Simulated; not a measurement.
The numbers below are computed, except where a source is named.
Ionisation ladder of carbon, from C to C5+. Each ion is in the ground configuration listed by NIST, and IE = E(next ion) - E(this ion), with E = 0 for the bare nucleus. Code: a radial shooting solver on a logarithmic mesh with Libxc functionals. Model: scalar-relativistic Kohn-Sham, r2SCAN, spin-unpolarised, spherical densities, finite nucleus; meta-GGA in the generalised Kohn-Sham scheme; Fermi nuclear charge, rms radius 2.4702 fm.

species  configuration  E (hartree)  IE, Delta-SCF (eV)  -e(HOMO) (eV)  HOMO  <r> HOMO (bohr)  IE, NIST (eV)    kind  error (eV)
C         [He] 2s2 2p2    -37.77071              10.734          5.247    2p             1.80         11.260    exp.      -0.526
C+        [He] 2s2 2p1    -37.37624              23.727         16.755    2p             1.51         24.383    exp.      -0.656
C2+           [He] 2s2    -36.50428              48.314         40.686    2s             1.37         47.888    exp.      +0.426
C3+           [He] 2s1    -34.72876              62.725         55.976    2s             1.29         64.494    exp.      -1.769
C4+               [He]    -32.42367              402.33         361.52    1s            0.267         392.09  theory       +10.2
C5+                1s1    -17.63832              479.96         443.21    1s            0.253         489.99  theory       -10.0

Reference values: NIST Atomic Spectra Database (exp. = measured, semi-emp. = semi-empirical, theory = theoretical value adopted there). The ionisation energy per charge of the ion left behind rises most, in proportion, at C4+ ([He]), from 15.681 to 80.466 eV. Against the entries that are not theoretical the mean signed error is -2.3 % and the largest -4.7 %. Spin polarisation and multiplet splitting are left out, so open shells lie too high by an amount that depends on their filling.

Beside tabulated values, note that spin-unpolarised runs miss the spin-polarisation part of the exchange energy of open shells.

Run times: 6 timed runs behind this took 0.04 to 5.2 s of wall time each (median 0.06 s), on one thread (processor not recorded).
